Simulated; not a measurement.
All-electron atom: the plutonium ion Pu4+ in [Rn] 5f4. Method: scalar-relativistic Kohn-Sham, BLYP, spin-polarised, spherical densities, finite nucleus; open shells are filled with parallel spins first (spin-orbit coupling, left out, can overturn this in heavy ions); Fermi nuclear charge, rms radius 5.8948 fm; computed with a radial shooting solver on a logarithmic mesh with Libxc functionals.

Local quantities along the radius. ELF = 1/(1 + alpha^2) is the electron localisation function; alpha = (tau - tau_W)/tau_unif compares the Pauli kinetic energy density with that of the uniform gas (summed over spins); 4 pi r^2 rho is in e/bohr. tau is taken from the large components.

r (bohr),ELF,alpha,4 pi r^2 rho
0.001491,0.999,0.02590,40.28
0.001721,0.999,0.02861,47.55
0.001988,0.999,0.03198,55.73
0.002314,0.999,0.03653,65.33
0.002673,0.998,0.04210,75.22
0.003087,0.998,0.04939,85.68
0.003565,0.997,0.05910,96.41
0.00415,0.995,0.07318,107.6
0.004793,0.992,0.09189,117.4
0.005535,0.986,0.1186,125.8
0.006393,0.976,0.1575,132.2
0.007442,0.954,0.2193,136.0
0.008595,0.913,0.3089,136.6
0.009926,0.835,0.4441,134.3
0.01146,0.709,0.6414,129.8
0.01334,0.542,0.9202,124.3
0.01541,0.408,1.204,120.5
0.0178,0.341,1.390,120.3
0.02056,0.349,1.365,125.6
0.02393,0.435,1.140,137.9
0.02764,0.561,0.8846,154.2
0.03192,0.675,0.6937,171.0
0.03686,0.737,0.5969,183.0
0.04291,0.735,0.6008,185.5
0.04956,0.658,0.7214,177.0
0.05723,0.512,0.9754,162.2
0.0661,0.380,1.276,149.8
0.07695,0.360,1.335,148.4
0.08887,0.467,1.068,159.6
0.1026,0.619,0.7843,174.5
0.1185,0.701,0.6527,179.3
0.138,0.664,0.7111,164.1
0.1594,0.495,1.010,137.1
0.184,0.326,1.439,115.3
0.2125,0.346,1.374,112.0
0.2474,0.548,0.9081,124.0
0.2858,0.693,0.6650,130.6
0.33,0.707,0.6433,118.5
0.3811,0.593,0.8285,91.00
0.4437,0.381,1.275,62.48
0.5124,0.312,1.485,47.61
0.5918,0.458,1.089,43.02
0.6834,0.623,0.7779,40.32
0.7956,0.624,0.7771,33.96
0.9189,0.508,0.9838,25.91
1.061,0.407,1.208,19.17
1.226,0.420,1.176,14.78
1.427,0.534,0.9347,11.55
1.648,0.621,0.7809,8.588
1.903,0.618,0.7858,5.585
2.198,0.509,0.9817,3.046
2.558,0.295,1.547,1.291
2.955,0.106,2.901,0.4553
3.412,0.022,6.652,0.1251
3.941,0.003,19.15,0.02567
4.588,0.000,77.21,0.003344
5.298,0.000,378.8,0.0003348

On this mesh the ELF has minima near r = 0.018, 0.077, 0.18, 0.51, 1.1 bohr, which separate the shells, and maxima near 0.037 (0.74), 0.12 (0.70), 0.33 (0.71), 0.80 (0.62), 1.6 (0.62).

Self-consistent cycle (total energy in hartree, residual of the potential): 1: -29513.81994, 3e+01; 2: -29541.84173, 1e+01; 3: -29548.12528, 1e+00; 4: -29547.65859, 9e-01; 5: -29547.75343, 2e-01; 6: -29547.76948, 5e-02; 7: -29547.77042, 3e-03; 8: -29547.77042, 2e-03; 9: -29547.77043, 9e-05; 10: -29547.77043, 5e-05; 11: -29547.77043, 6e-06; 12: -29547.77043, 2e-06; 13: -29547.77043, 5e-08; 14: -29547.77043, 2e-08; 15: -29547.77043, 7e-09.

The run behind this took 0.36 s (wall time) on one thread (processor not recorded).
